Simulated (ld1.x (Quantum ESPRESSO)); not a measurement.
# Logarithmic derivatives: Fr (Z = 87), PAW

ld1.x (Quantum ESPRESSO) 7.5 input, shortened:

```
&input
   title='Fr', zed=87., rel=1, dft='PBESOL', iswitch=3,
   config='[Rn] 5f-2 6d-2 7s1 7p0'
 /
 &inputp
   pseudotype=3, lpaw=.true., tm=.true., lloc=-1, rcloc=3.85,
   nlcc=.true., new_core_ps=.true.,
   which_augfun='PSQ', rmatch_augfun_nc=.true.
 /
8
6S  1  0   2.00   0.00  2.50  3.15  0.0
7S  2  0   1.00   0.00  2.50  3.15  0.0
6P  2  1   6.00   0.00  3.50  3.75  0.0
7P  3  1   0.00   0.00  3.50  3.75  0.0
6D  3  2  -2.00   0.35  2.90  3.35  0.0
6D  3  2  -2.00   2.60  2.90  3.35  0.0
5F  4  3  -2.00   0.45  3.25  3.90  0.0
5F  4  3  -2.00   1.50  3.25  3.90  0.0
 &test
   configts(1)='6s2 6p6 7s1 7p0'
 /
```

The phase is arctan(r·u′/u) with u = r·R(r), unwrapped; energies in Ry, scanned from -4 to 5 Ry. A pole is an energy at which the radial function vanishes at the test radius. The pseudo phase is shifted by a multiple of π to meet the all-electron one at the reference energy, and phase errors are pseudo minus all-electron; the curves can meet again beyond the range given. Levels narrower than the energy grid can be missing from the lists of poles.

| channel | radius (bohr) | reference energy (Ry) | poles, all-electron | poles, pseudo | unbroken range about the reference energy with phases within 0.05 rad | phase error 1 Ry above the reference energy (rad) |
| --- | --- | --- | --- | --- | --- | --- |
| s | 4.28 | -0.16 | -2.08, 0.91, 4.64 | -2.08, 0.85, 2.81 | below 1.3 | -0.014 |
| p | 4.28 | -0.04 | -0.83, 1.80 | -0.83, 1.13, 4.48 | below 0.3 | -0.155 |
| d | 4.28 | 0.35 | 0.53, 3.30 | 0.53, 3.28 | below 4.3 | -0.010 |
| f | 4.28 | 0.45 | 0.73, 2.43 | 0.75, 2.81 | below 2.5 | +0.003 |

Phases in the f channel:

```csv
E (Ry),all-electron,pseudo
-4.00,1.458,1.461
-3.76,1.455,1.458
-3.52,1.452,1.455
-3.28,1.448,1.451
-3.04,1.444,1.447
-2.80,1.439,1.442
-2.56,1.433,1.438
-2.32,1.427,1.432
-2.08,1.421,1.425
-1.84,1.413,1.418
-1.60,1.403,1.409
-1.36,1.392,1.398
-1.12,1.378,1.385
-0.88,1.360,1.368
-0.64,1.336,1.345
-0.40,1.302,1.312
-0.16,1.247,1.259
0.08,1.137,1.150
0.32,0.742,0.753
0.56,-1.150,-1.139
0.80,-1.651,-1.628
1.04,-1.910,-1.877
1.28,-2.593,-2.544
1.52,-4.083,-4.083
1.76,-4.468,-4.455
2.00,-4.598,-4.576
2.24,-4.670,-4.637
2.48,-4.721,-4.676
2.72,-4.766,-4.704
2.96,-4.815,-4.725
3.20,-4.879,-4.744
3.44,-4.993,-4.760
3.68,-5.312,-4.774
3.92,-6.688,-4.789
4.16,-7.463,-4.804
4.40,-7.647,-4.819
4.64,-7.726,-4.837
4.88,-7.772,-4.857
```

The calculation behind this took 2.2 s of wall time on one thread (processor not recorded).
